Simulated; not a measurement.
Program: an electronic-structure code.

Input:

```yaml
crystal:
  periodic: [false, false, false]
  atoms:
    - { symbol: B, position_ang: [0.052734, -0.275382, 0.014303] }
    - { symbol: F, position_ang: [0.064971, -0.800422, 1.242116] }
    - { symbol: C, position_ang: [1.415584, -0.1192, -0.76189] }
    - { symbol: H, position_ang: [1.602965, -1.048405, -1.31266] }
    - { symbol: H, position_ang: [1.379368, 0.685195, -1.498962] }
    - { symbol: H, position_ang: [2.264713, 0.038767, -0.092773] }
    - { symbol: H, position_ang: [-1.019167, -0.18599, -0.517299] }
    - { symbol: O, position_ang: [-0.065552, 1.907925, 0.92399] }
    - { symbol: H, position_ang: [0.763996, 2.351515, 1.029998] }
    - { symbol: H, position_ang: [-0.384611, 1.742497, 1.800777] }
basis:
  gaussian: { orbitals: def2-SVP }
hamiltonian:
  xc: hf
neb:
  order_check: false
  images: 3
  f_tol: 0.03
  max_iterations: 8
  climbing: false
  final_atoms:
    - { symbol: H, position_ang: [-1.00335884, 0.98114621, 2.09499701] }
    - { symbol: H, position_ang: [1.20373149, 1.41456001, 1.11858982] }
    - { symbol: O, position_ang: [0.40978219, 0.92643717, 0.95772334] }
    - { symbol: H, position_ang: [-0.60578307, -0.44641511, -0.37278543] }
    - { symbol: H, position_ang: [2.48105191, 0.72422182, -0.87424657] }
    - { symbol: H, position_ang: [1.31359718, 0.38727052, -2.16586758] }
    - { symbol: H, position_ang: [1.97701904, -0.93640731, -1.23562421] }
    - { symbol: C, position_ang: [1.63089252, 0.09904368, -1.15928629] }
    - { symbol: F, position_ang: [-1.73482204, 0.97525217, 2.63598318] }
    - { symbol: B, position_ang: [0.40289063, 0.17139084, -0.17188328] }
  initial_path: idpp
```

Run as:

```bash
$ dft run input.yaml --threads 1 --pin off --max-ram 2048MiB --backend cpu --events-out ev --progress --plain --runs-dir out
```

**Question.** Does this input run?

**Answer.** The program refused the input.

```
Error: 6 input errors — fix all and re-run
  1. invalid value for `neb.final_atoms`: atom 0 is H but atom 0 of crystal.atoms is B — the final endpoint must list the same atoms in the same order
  2. invalid value for `neb.final_atoms`: atom 1 is H but atom 1 of crystal.atoms is F — the final endpoint must list the same atoms in the same order
  3. invalid value for `neb.final_atoms`: atom 2 is O but atom 2 of crystal.atoms is C — the final endpoint must list the same atoms in the same order
  4. invalid value for `neb.final_atoms`: atom 7 is C but atom 7 of crystal.atoms is O — the final endpoint must list the same atoms in the same order
  5. invalid value for `neb.final_atoms`: atom 8 is F but atom 8 of crystal.atoms is H — the final endpoint must list the same atoms in the same order
  6. invalid value for `neb.final_atoms`: atom 9 is B but atom 9 of crystal.atoms is H — the final endpoint must list the same atoms in the same order
```

Run time: the run behind this (10 atoms in its input) lasted 0.02 s of wall time on one thread of Intel Xeon 6975P-C (Granite Rapids). The host was shared, and the program was a development build.
